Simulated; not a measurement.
Start from `[CH3][Ge][O][SiH3]` and change one atom or group to get `[SiH3][O][Ge][O][SiH3]`.

PBE0-D4/def2-TZVP geometries, multiplicity 1. Each molecule was computed in one conformer, which needn't be the lowest.

Scalar relativity is left out up to krypton.

```tsv
property	`[CH3][Ge][O][SiH3]`
size of the dipole moment (PBE/def2-TZVPP) / D	1.05
HOMO–LUMO gap (PBE0/def2-TZVPP) / eV	4.42
ideal-gas entropy at 298 K and 1 bar (rigid rotor, harmonic PBE0-D4/def2-TZVP) / J/(mol·K)	368
LUMO energy (PBE0/def2-TZVPP) / eV	-2.13
zero-point energy (PBE0-D4/def2-TZVP) / kJ/mol	169.2
HOMO energy (PBE/def2-TZVPP) / eV	-5.46
```

Problem. What does the change do to each property? (Estimate.)

Solution. The calculation gave: 
```csv
property,`[SiH3][O][Ge][O][SiH3]`,shift
size of the dipole moment (PBE/def2-TZVPP) / D,1.10,0.05
HOMO–LUMO gap (PBE0/def2-TZVPP) / eV,5.92,1.50
"ideal-gas entropy at 298 K and 1 bar (rigid rotor, harmonic PBE0-D4/def2-TZVP) / J/(mol·K)",411,43
LUMO energy (PBE0/def2-TZVPP) / eV,-2.05,0.08
zero-point energy (PBE0-D4/def2-TZVP) / kJ/mol,154.3,-14.9
HOMO energy (PBE/def2-TZVPP) / eV,-6.79,-1.33
```

With PBE0 the HOMO falls by 1.42 eV and the LUMO rises by 0.08 eV, so the gap widens by about 1.50 eV. PBE moves the HOMO by -1.33 eV and ωB97M-V by -1.50 eV. The zero-point energy changes by -14.9 kJ/mol with +3 modes. Dipoles are sizes alone; their direction can turn. Modes under 60 cm⁻¹, often nearly free rotors, make the harmonic entropy too high.

Wall-clock times of runs on species here (10 to 11 atoms): PBE0-D4/def2-TZVPP single point (2 runs), 3.5 to 6.5 s each on 2 threads, plus one NVIDIA H100 GPU for one of the runs; PBE0-D4/def2-TZVP vibrational analysis (2 runs), 2.3 to 7.9 min each on 2 threads, plus one NVIDIA H100 GPU for one of the runs. The processor was AMD EPYC 7R13 (where recorded). Some hosts and some GPUs were shared with other jobs. The program was a development build.
